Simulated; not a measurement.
Results of a calculation; reference values are marked as such.
Task: These are the eigenvalues of the occupied orbitals of an atom or ion with whole-number occupations (Ry). Code: a radial shooting solver on a logarithmic mesh with Libxc functionals. Model: scalar-relativistic Kohn-Sham, PBE, spin-polarised, spherical densities, finite nucleus; Fermi nuclear charge, rms radius of each element as measured or else 0.836 A^(1/3) + 0.57 fm.

orbital  eigenvalue
1s up     -7667.161
1s down   -7667.144
2s up     -1420.848
2s down   -1420.825
2p up     -1200.118
2p down   -1200.092
3s up     -363.0555
3s down   -363.0388
3p up     -301.0032
3p down   -300.9846
3d up     -243.3008
3d down   -243.2784
4s up     -99.58963
4s down   -99.55822
4p up     -79.25423
4p down   -79.22332
4d up     -57.48910
4d down   -57.45365
4f up     -33.96993
4f down   -33.92929
5s up     -31.31883
5s down   -31.16255
5p up     -25.07061
5p down   -24.90519
5d up     -18.05550
5d down   -17.89859

Which element is it, and in what charge state? The configuration may be excited. Open shells, if any, are filled with parallel spins first.

Result: Z = 88, radium, charge +12: Ra12+ in [Kr] 4d10 4f14 5s2 5p5 5d9. The list shows which subshells hold electrons but not how many an open one holds; the 1s level, -3833.6 hartree, gives Z - s = 87.6 by -(Z - s)^2/2, which with screening and relativity narrows Z to a few neighbours, and the depths of the outer levels then fix element, charge and occupations together.

The calculation behind this took 0.38 s on one thread (processor not recorded).
